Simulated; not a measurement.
Reactions of FH5O2SiSn (`[OH][SnH]([F])[O][SiH3]`).

Calculated with an electronic-structure code (gas phase, PBE0-D4/def2-TZVP geometries, no zero-point term in ΔE). CCSD(T)/CBS is the MP2 limit (def2-TZVPP, def2-QZVPP) plus CCSD(T) − MP2 in def2-TZVPP, frozen cores. This one scheme is used for every species. Functionals use def2-TZVPP. def2 core potentials past Kr. For Sn outer-core shells are correlated without core-valence functions, which leaves a few kJ/mol of doubt a bond. Each species was taken in one conformer, which may not be the lowest.

```csv
reaction,CCSD(T)/CBS(def2) (eV)
`[OH][SnH]([F])[O][SiH3]` → `O[SiH3]` + `[OH][Sn][F]`,?
`[OH][SnH]([F])[O][SiH3]` + NH₃ → `[NH2][SnH]([F])[O][SiH3]` + H₂O,0.21
`[OH][SnH]([F])[O][SiH3]` + H₂ → `[OH][SnH2][F]` + `O[SiH3]`,0.36
`[OH][SnH]([F])[O][SiH3]` + H–F → `[OH][SnH]([F])[F]` + `O[SiH3]`,?
`[OH][SnH]([F])[O][SiH3]` + H–F → `[F][SnH]([F])[O][SiH3]` + H₂O,-0.26
`[OH][SnH]([F])[O][SiH3]` + H₂ → `[OH][SnH2][O][SiH3]` + H–F,0.48
`[OH][SnH]([F])[O][SiH3]` + CH₃OH → `C[O][SnH]([F])[O][SiH3]` + H₂O,-0.03
```

(1) Fill in the missing values. (Best estimate.)

Largest T1 diagnostic: 0.018, for `[OH][Sn][F]`.

Answers

(1) Computed: `[OH][SnH]([F])[O][SiH3]` → `O[SiH3]` + `[OH][Sn][F]`: +0.06 eV; `[OH][SnH]([F])[O][SiH3]` + H–F → `[OH][SnH]([F])[F]` + `O[SiH3]`: -0.07 eV.

Wall times of runs on species here (2 to 13 atoms): PBE0-D4/def2-TZVPP single point (14 runs), 0.05 to 5.5 s each on 2 to 4 threads, plus one NVIDIA H100 GPU for one of the runs; PBE0-D4/def2-TZVP vibrational analysis (12 runs), 0.15 s to 2.9 min each on 2 to 4 threads. They ran on various AMD EPYC and Arm Neoverse processors (where recorded). Some hosts and some GPUs were shared with other jobs. The program was a development build.
